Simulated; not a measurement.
`[O]=[W]([OH])([OH])([F])[F]` + CH₃OH → `C[O][W](=[O])([OH])([OH])[F]` + H–F  (ligand exchange at a W–F bond)

Calculated with an electronic-structure code (gas phase, PBE0-D4/def2-TZVP geometries, no zero-point term in ΔE). CBS: MP2 limit from def2 TZ/QZ plus the TZ coupled-cluster correction, frozen cores. This one scheme is used for every species. Functionals use def2-TZVPP. B3LYP here is the variant with VWN-RPA as its local correlation; programs differ in this. Elements past krypton have def2 core potentials. For W outer-core shells are correlated without core-valence functions, which leaves a few kJ/mol of doubt a bond. Each species was taken in one conformer, which may not be the lowest.

| level | ΔE (kJ/mol) | difference from CCSD(T)/CBS |
| --- | --- | --- |
| r2SCAN-D4 | 11.2 | 11.9 |
| B3LYP-D4 | 7.0 | 7.7 |
| B2PLYP | 8.2 | 8.9 |
| PBE | 15.0 | 15.7 |
| r2SCAN | 12.9 | 13.6 |
| PBE0 | 12.5 | 13.2 |
| HF/def2-TZVPP | 20.1 | 20.8 |
| MP2/def2-TZVPP | -5.9 | -5.2 |
| SCS-MP2/def2-TZVPP | 0.8 | 1.5 |
| CCSD/def2-TZVPP | 3.2 | 3.9 |
| CCSD(T)/def2-TZVPP | -0.5 | 0.2 |
| HF/def2-QZVPP | 21.3 | 22.0 |
| MP2/def2-QZVPP | -5.6 | -4.9 |
| SCS-MP2/def2-QZVPP | 1.2 | 1.9 |
| HF/CBS(def2) | 21.4 | 22.1 |
| CCSD/CBS(def2) | 3.0 | 3.7 |
| CCSD(T)/CBS | -0.7 | 0 |

Largest T1 diagnostic among the species: 0.021, so the coupled-cluster value is less sure than usual.

The D4 term adds −9.0 kJ/mol with B3LYP and −5.2 kJ/mol with PBE0; it sums over pairs of atoms, weighted by their polarisabilities, and B3LYP, whose exchange is more repulsive, gets the larger term. In def2-TZVPP, CCSD(T) changes the Hartree–Fock value by −20.6 kJ/mol (the triples alone add −3.6 kJ/mol) and MP2 changes it by −26.0 kJ/mol.

CCSD(T)/CBS has its own doubt, a few kJ/mol and more with outer-core shells, so smaller differences from it don't rank the levels.

Wall times of runs on species here (2 to 12 atoms): PBE0-D4/def2-TZVPP single point (4 runs), 0.15 to 3.6 s each on 2 to 4 threads, plus one NVIDIA H100 GPU for one of the runs; CCSD(T)/def2-QZVPP single point (2 runs), 0.75 to 87 s each on 2 threads. The processor was AMD EPYC 7R13 (where recorded). Some hosts and some GPUs were shared with other jobs. The program was a development build.
